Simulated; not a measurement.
Ta IV, configuration [Kr] 4d10 4f14 5s2 5p5.75 5d2.25 (fractional occupations, a model configuration). All-electron calculation, scalar-relativistic Kohn-Sham, PBEsol, spin-unpolarised, spherical densities, finite nucleus; Fermi nuclear charge, rms radius 5.3507 fm. Program: a radial shooting solver on a logarithmic mesh with Libxc functionals.

Unscreened Slater integrals over Kohn-Sham orbitals (hartree). Empty in this configuration: 6s.

integral      value
F0(5d,5d)   0.49539
F2(5d,5d)   0.25906
F4(5d,5d)   0.17123
F0(5d,4f)   0.63649
F2(5d,4f)   0.14937
F4(5d,4f)  0.070789
G1(5d,4f)  0.061203
G3(5d,4f)  0.051965
G5(5d,4f)  0.040145
F0(5d,5p)   0.57086
F2(5d,5p)   0.27740
G1(5d,5p)   0.32720
G3(5d,5p)   0.20191
F0(5d,5s)   0.59350
G2(5d,5s)   0.20620
F0(5d,6s)   0.38438
G2(5d,6s)   0.10877
F0(4f,4f)    1.4548
F2(4f,4f)   0.69660
F4(4f,4f)   0.43809
F6(4f,4f)   0.31547
F0(4f,5p)   0.86017
F2(4f,5p)   0.27857
G2(4f,5p)   0.12881
G4(4f,5p)   0.10247
F0(4f,5s)   0.97117
G3(4f,5s)   0.15972
F0(4f,6s)   0.43947
G3(4f,6s)  0.016714
F0(5p,5p)   0.70609
F2(5p,5p)   0.38100
F0(5p,5s)   0.75581
G1(5p,5s)   0.50382
F0(5p,6s)   0.41104
G1(5p,6s)  0.037477
F0(5s,5s)   0.82121
F0(5s,6s)   0.41906
G0(5s,6s)  0.020922
F0(6s,6s)   0.33640

Derived for the open shells (J is the average intra-shell exchange parameter used in DFT+U). 5p: J = F2/5 = 0.07620 hartree. 5d: Racah B = F2/49 - 5 F4/441 = 0.003346 hartree, C = 35 F4/441 = 0.01359 hartree, C/B = 4.06, F4/F2 = 0.661, J = (F2 + F4)/14 = 0.03074 hartree.

Cost: the run behind this needed 0.21 s of wall time on one thread (processor not recorded).
